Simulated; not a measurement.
The fermium ion Fm4+, 96 electrons, occupied as [Rn] 5f10. Calculated with a radial shooting solver on a logarithmic mesh with Libxc functionals: Dirac Kohn-Sham, PBE, spin-unpolarised, spherical densities, point nucleus; open shells fill j = l - 1/2 first.

Normalised radial functions P(r) = r R(r) (large component), r in bohr:

r           6s1/2
0.001211   0.1028
0.001865   0.1259
0.002895   0.1460
0.004496   0.1523
0.006981   0.1274
0.01075    0.0528
0.0167    -0.0777
0.02592   -0.2056
0.04025   -0.1810
0.062      0.0917
0.09627    0.3131
0.1495    -0.0684
0.2321    -0.4187
0.3575     0.3028
0.5551     0.4493
0.8619    -0.7755
1.338     -0.9966
2.061     -0.3381
3.201     -0.0308
4.97      -0.0005

6s1/2: eigenvalue -104.71 eV, 5 radial nodes at r = 0.0131, 0.0551, 0.142, 0.311, 0.662 bohr, <r> = 1.22 bohr, 90 % of the charge inside 1.73 bohr.

Timing: the run behind this took 0.19 s of wall time on one thread (processor not recorded).
